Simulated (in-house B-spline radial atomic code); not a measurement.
## Binding energies in Pt IX (Pt8+)

NIST's tabulated ground configuration is [Xe] 4f14 5d2; each binding energy is the energy of the ion with one electron taken from that subshell, relaxed, less that of the parent. Level of theory: Dirac-Hartree-Fock, average of configuration, Fermi nucleus of rms radius 5.427 fm; calculated with a radial B-spline atomic code at the basis-set limit. Energies include first-order Breit, QED and recoil terms.

```json
{"subshell": "2s", "X-ray name": "L1", "binding energy (eV)": "14031.1", "-ε (eV)": "14134.6", "relaxation (eV)": "50.7"}
{"subshell": "2p1/2", "X-ray name": "L2", "binding energy (eV)": "13417", "-ε (eV)": "13524.4", "relaxation (eV)": "55.5"}
{"subshell": "2p3/2", "X-ray name": "L3", "binding energy (eV)": "11707.6", "-ε (eV)": "11792.3", "relaxation (eV)": "51.9"}
{"subshell": "3s", "X-ray name": "M1", "binding energy (eV)": "3446.6", "-ε (eV)": "3484.3", "relaxation (eV)": "26.9"}
{"subshell": "3p1/2", "X-ray name": "M2", "binding energy (eV)": "3173.8", "-ε (eV)": "3212.0", "relaxation (eV)": "28.1"}
{"subshell": "3p3/2", "X-ray name": "M3", "binding energy (eV)": "2793.7", "-ε (eV)": "2825.8", "relaxation (eV)": "26.1"}
{"subshell": "4s", "X-ray name": "N1", "binding energy (eV)": "872.4", "-ε (eV)": "884.2", "relaxation (eV)": "9.3"}
{"subshell": "4p1/2", "X-ray name": "N2", "binding energy (eV)": "756.2", "-ε (eV)": "767.6", "relaxation (eV)": "9.2"}
{"subshell": "4p3/2", "X-ray name": "N3", "binding energy (eV)": "665.3", "-ε (eV)": "674.5", "relaxation (eV)": "8.1"}
{"subshell": "5s", "X-ray name": "O1", "binding energy (eV)": "239.9", "-ε (eV)": "241.6", "relaxation (eV)": "1.2"}
{"subshell": "4f5/2", "X-ray name": "N6", "binding energy (eV)": "212.9", "-ε (eV)": "219.9", "relaxation (eV)": "7.2"}
{"subshell": "4f7/2", "X-ray name": "N7", "binding energy (eV)": "209.5", "-ε (eV)": "216.2", "relaxation (eV)": "7.0"}
{"subshell": "5p1/2", "X-ray name": "O2", "binding energy (eV)": "197.8", "-ε (eV)": "199.2", "relaxation (eV)": "1.1"}
{"subshell": "5p3/2", "X-ray name": "O3", "binding energy (eV)": "180.8", "-ε (eV)": "181.8", "relaxation (eV)": "0.9"}
{"subshell": "5d", "X-ray name": "O4,5", "binding energy (eV)": "124.4", "-ε (eV)": "124.9", "relaxation (eV)": "0.5"}
```

Relaxation = -ε minus the binding energy without Breit, QED and recoil terms.

Emission lines follow as differences of binding energies, with λ = 12398.42 eV·Å / E:

```json
{"line": "L1-M3", "holes": "2s → 3p3/2", "energy (eV)": "11237.4", "wavelength (Å)": "1.1033"}
{"line": "L3-M1", "holes": "2p3/2 → 3s", "energy (eV)": "8261.0", "wavelength (Å)": "1.5008"}
```

(1) What does it cost to remove both a 4s and a 4p1/2 electron?

(2) What does it cost to remove both a 3p1/2 and a 4s electron?

(3) What does it cost to remove two 2p1/2 electrons?

Answers

(1) 1662.7 eV, which is 34.09 eV more than the two single binding energies together.

(2) 4090.3 eV, which is 44.09 eV more than the two single binding energies together.

(3) 27153 eV, which is 319.2 eV more than the two single binding energies together.

Time and hardware: 34 timed runs behind this took 1.1 to 1.7 s of wall time each (median 1.2 s), on one thread (processor not recorded).
